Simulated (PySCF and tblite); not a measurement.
The numbers below are computed, except where a source is named.
## Dynamics report: rotation

System: C2H4BNS2, numbered as in [NH2:1][B:2]1[S:3][CH:4]=[CH:5][S:6]1.

Motion: rotation about the B2–N1 bond (torsion S3–B2–N1–H from 0° to 180°, rising). Geometries: GFN2-xTB; energies: B3LYP/pcSseg-1 + D3(BJ), IEF-PCM methanol; zero-point and thermal terms from GFN2-xTB harmonic modes (soft modes blended into free rotors). Rate constants are transition-state-theory values, counting equivalent paths, without tunnelling. (PySCF 2.14 with density fitting, tblite 0.8.)

```tsv
point	symmetry	E(GFN2) kcal/mol	E(DFT) kcal/mol	ZPE change kcal/mol	lowest mode cm⁻¹	dipole D
start	C2v	0.0	0.0	0.00	138	1.61
saddle	Cs	13.8	13.4	-1.06	471i	1.16
end	C2v	0.0	0.0	0.00	138	1.61
```

- Electronic barrier: 13.4 kcal/mol
- Barrier with zero-point energy: 12.3 kcal/mol
- ΔH‡ (298 K): 12.1 kcal/mol
- ΔS‡ (298 K, symmetry apart): -0.8 cal/(mol K)
- Paths: 4 equivalent paths
- End point: the same structure with atoms interchanged, or its mirror image
- Mean lifetime of the start against this motion at 298 K: 48 µs
- Cost: 30 s on 1 thread of Intel Xeon Platinum 8488C (shared host) (rough), peak memory 0.7 GiB, launched as `OMP_NUM_THREADS=1 python ens_run.py task.json out`

```tsv
T/K	ΔG‡ kcal/mol	k s⁻¹
200	12.3	0.56
250	12.3	332
298	12.4	2.1×10⁴
350	12.4	5×10⁵
400	12.5	5×10⁶
```

ΔG and ΔG‡ leave out symmetry numbers and mirror images; rates count paths: 4 out.
